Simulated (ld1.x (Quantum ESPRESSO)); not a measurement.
mendelevium (Md), RRKJ: configuration errors across variants

* Element: mendelevium
* Generator: ld1.x (Quantum ESPRESSO) 7.5
* Type: norm-conserving RRKJ (Kleinman–Bylander form)
* Functional: LDA (PZ)
* Relativity: scalar-relativistic
* Frozen core: [Xe] 4f14 5d10
* Valence charge: 23
* Reference configuration: 5f13 6s2 6p6 6d0 7s2 7p0
* Partial waves: 6p (bound): rc 2.00 bohr; 6d (bound, empty): rc 3.60 bohr; 5f (bound): rc 1.25 bohr; 6s (bound): rc 1.85 bohr
* Local potential: the s channel
* Core correction: none
* rho0: 0.01

Occupied shells without a wave of their own: 7s. They enter only through the test configuration that unscreens the potential.

All-electron excitation energies from the reference (eV): (1) 5f13 6s2 6p6 6d0 7s1 7p0 7.089; (2) 5f13 6s2 6p6 6d0 7s0 7p0 20.141; (3) 5f12 6s2 6p6 6d0 7s0 7p0 48.362; (4) 5f13 6s2 6p6 6d1 7s0 7p0 10.723; (5) 5f13 6s2 6p5 6d0 7s2 7p0 30.726; (6) 5f11 6s2 6p6 6d0 7s0 7p0 92.829; (7) 5f13 6s2 6p6 6d0.5 7s1.5 7p0 1.877; (8) 5f13 6s2 6p6 6d0 7s2 7p0 spin -0.130; (9) 5f13 6s2 6p6 6d0 7s1 7p0 spin 6.764.

Spin tests fill each open shell by Hund’s rule, majority spin first.

For the base: The 7s level has no wave, so the channel is fitted at the deeper level alone: the likely source of the large errors.

On the changes marked as counting shells twice: ld1.x takes every shell without a wave as core, so the model core holds the marked electrons as well and exchange and correlation see them twice. This cancels in the reference configuration, but the file is broken for other ones, and its errors say nothing about a proper core correction.

8 further variants failed, have other tests or too few solved ones, and are left out.

The file “base” misses its own reference levels by 0.9 eV. The file “wave 6p (bound): rc 2.00 bohr becomes 6p (bound): rc 2.64 bohr” misses its own reference levels by 0.9 eV. The file “wave 5f (bound): rc 1.25 bohr becomes 5f (bound): rc 1.52 bohr” misses its own reference levels by 0.9 eV. The file “core correction a·sin(br)/r model core inside 0.50 bohr (7s counted twice)” misses its own reference levels by 0.9 eV.

Errors AE − PS in meV (a dash: test not solved or not reliable):

| change | (1) | (2) | (3) | (4) | (5) | (6) | (7) | (8) | (9) | bound ghosts |
| --- | --- | --- | --- | --- | --- | --- | --- | --- | --- | --- |
| base | -1250 | -3267 | -4932 | -2416 | -64 | -6631 | -466 | +110 | -1112 | none |
| wave 6p (bound): rc 2.00 bohr becomes 6p (bound): rc 2.64 bohr | -1250 | -3267 | -4852 | -2415 | -58 | -6302 | -466 | +107 | -1116 | none |
| wave 5f (bound): rc 1.25 bohr becomes 5f (bound): rc 1.52 bohr | -1251 | -3270 | -4914 | -2419 | -53 | -6507 | -466 | +103 | -1121 | none |
| core correction a·sin(br)/r model core inside 0.50 bohr (7s counted twice) | -1376 | -3841 | -5707 | -2575 | -114 | -7613 | -473 | +10 | -1413 | none |

Give the same row for: wave 6d (bound): rc 3.60 bohr becomes 6d (bound): rc 3.76 bohr.

-1250, -3267, -4932, -2423, -64, -6631, -466, +110, -1112; bound ghosts: none.

Cost: 5 timed runs behind this needed 4.2 s of wall time each, on one thread (processor not recorded).
